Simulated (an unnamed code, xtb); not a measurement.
CH4AlFS: which of two structures lies lower

Structure X is `C[S][AlH][F]`, a singlet and structure Y is a singlet given by its coordinates. Both are isolated molecules in the gas phase, relaxed with PBE0-D3(BJ)/def2-SVP; the shapes shown needn't be the lowest conformers.

X (Å):

| atom | x (Å) | y (Å) | z (Å) |
| --- | --- | --- | --- |
| C | -0.3943 | 0.1096 | 0.4608 |
| Al | 0.8315 | 1.3495 | -2.1003 |
| F | 0.9166 | -0.2653 | -2.5167 |
| S | -0.0115 | 1.7921 | -0.1585 |
| H | -0.1164 | -0.6652 | -0.2653 |
| H | 0.1587 | -0.0519 | 1.3954 |
| H | -1.4717 | 0.0494 | 0.6632 |
| H | 1.3476 | 2.4514 | -3.0953 |

Y (Å):

```xyz
8

C     0.4482    1.1853    1.4026
Al    0.3889   -0.5097    0.4537
F    -0.1864   -1.8258    1.3150
S    -1.3124    1.3406    0.7784
H     0.9018   -0.7212   -1.0203
H     0.9901    2.0084    0.9149
H     0.4782    1.3178    2.4913
H    -1.8878    0.5521    1.7152
```

Close contacts (Å): C1–Al2 1.94, C1–S4 1.87, Al2–F3 1.67, Al2–S4 2.53, C1–H6 1.10, C1–H7 1.10, Al2–H5 1.57, S4–H8 1.35.

Quicker runs give these differences E(Y) − E(X): GFN2-xTB +24.4 kcal/mol; HF/STO-3G +29.6 kcal/mol (at GFN2-xTB geometries); r2SCAN-D4/def2-SVP +23.1 kcal/mol (at GFN2-xTB geometries).

Estimate E(Y) − E(X) at the level CCSD(T)/def2-TZVP.

Calculated at CCSD(T)/def2-TZVP: E(Y) − E(X) = +22.8 kcal/mol, so structure X lies lower.

How the difference moves with the method:

```tsv
level	geometry	E(Y) − E(X) (kcal/mol)	departure from the last row (kcal/mol)	job, with rough time for the two
GFN2-xTB	GFN2-xTB	+24.4	+1.6	optimisation
HF/STO-3G	GFN2-xTB	+29.6	+6.8	single point, 0.68 s
r2SCAN-D4/def2-SVP	GFN2-xTB	+23.1	+0.3	single point, 4.4 s
PBE0-D3(BJ)/def2-SVP	PBE0-D3(BJ)/def2-SVP	+22.0	−0.9	optimisation, 74 s
HF/def2-TZVP	PBE0-D3(BJ)/def2-SVP	+26.2	+3.4	part of the CCSD(T) run
MP2/def2-TZVP	PBE0-D3(BJ)/def2-SVP	+23.3	+0.4	part of the CCSD(T) run
CCSD(T)/def2-TZVP	PBE0-D3(BJ)/def2-SVP	+22.8		single point, 75 s
```

The levels shown agree on the order. The largest departure from CCSD(T)/def2-TZVP is that of HF/STO-3G, 6.8 kcal/mol.

With harmonic frequencies from PBE0-D3(BJ)/def2-SVP (ideal gas, rigid rotor, one conformer each, 298.15 K, 1 atm): on the last row, ΔE + ΔZPE = +20.9, ΔH = +20.7, ΔG = +21.5 kcal/mol.

The correlated steps freeze 12 core orbitals. Mirror images aren't counted in ΔG. Programs: unnamed code, xtb 6.7.1; the last row on 2 threads of Intel(R) Xeon(R) Processor @ 2.50GHz (Skylake/Cascade Lake) on a shared host.
